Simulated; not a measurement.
Cf I, configuration [Rn] 5f10 7s2 (the NIST ground configuration).

Calculated with a radial shooting solver on a logarithmic mesh with Libxc functionals: non-relativistic Kohn-Sham, TPSS, spin-unpolarised, spherical densities, point nucleus; meta-GGA in the generalised Kohn-Sham scheme; relativity is left out, which matters for an element this heavy.

Energy parts (Ry):
| part | energy |
|---|---|
| total | -59642.6498 |
| kinetic | 59631.3546 |
| electron-nucleus | -141530.8966 |
| Hartree | 23221.9516 |
| exchange-correlation | -965.0593 |

Orbitals (lengths in bohr, moments of r in powers of bohr):
\begin{tabular}{lrrrrr}
orbital & occ. & eigenvalue (Ry) & <r^4> & <1/r> & <r> \\ \hline
1s & 2 & -8423.033 & 2.538e-07 & 97.46 & 0.01542 \\
2s & 2 & -1479.315 & 0.00003931 & 23.17 & 0.06438 \\
2p & 6 & -1434.016 & 0.00002429 & 23.22 & 0.05426 \\
3s & 2 & -380.3386 & 0.001239 & 9.179 & 0.1595 \\
3p & 6 & -357.9277 & 0.001068 & 9.145 & 0.1510 \\
3d & 10 & -316.2039 & 0.0006728 & 9.102 & 0.1305 \\
4s & 2 & -98.95714 & 0.02279 & 4.213 & 0.3363 \\
4p & 6 & -88.36108 & 0.02314 & 4.138 & 0.3347 \\
4d & 10 & -68.59432 & 0.02325 & 3.996 & 0.3287 \\
4f & 14 & -41.06080 & 0.02165 & 3.782 & 0.3110 \\
5s & 2 & -21.45867 & 0.3787 & 1.989 & 0.6835 \\
5p & 6 & -17.19445 & 0.4497 & 1.900 & 0.7086 \\
5d & 10 & -9.65865 & 0.7006 & 1.703 & 0.7762 \\
5f & 10 & -0.89728 & 4.392 & 1.223 & 1.086 \\
6s & 2 & -2.81540 & 10.91 & 0.8206 & 1.565 \\
6p & 6 & -1.66922 & 19.17 & 0.7201 & 1.771 \\
6d & 0 & -0.17270 & 348.9 & 0.4159 & 3.194 \\
7s & 2 & -0.24180 & 997.6 & 0.2565 & 4.757 \\
7p & 0 & -0.09935 & 3005 & 0.1982 & 6.140 \\
\end{tabular}

The highest occupied level is 7s at -3.290 eV. For comparison, the ionisation energy in NIST's Atomic Spectra Database is 6.282 eV (measured). In exact Kohn-Sham theory the highest level is minus the ionisation energy, but local and semilocal functionals leave it too shallow, through self-interaction and a potential that decays too fast; potentials with the right tail come closer. Virial ratio -V/T = 2.00019. The electron density at the nucleus is 6.809e+05 e/bohr^3. Summed over all electrons, <r^2> = 107.5 bohr^2, which gives a Langevin (diamagnetic) susceptibility term of -85.2 x 10^-6 cm^3/mol.

Beside tabulated values, note that spin-unpolarised runs miss the spin-polarisation part of the exchange energy of open shells.

Time and hardware: the run behind this took 0.17 s (wall time) on one thread (processor not recorded).
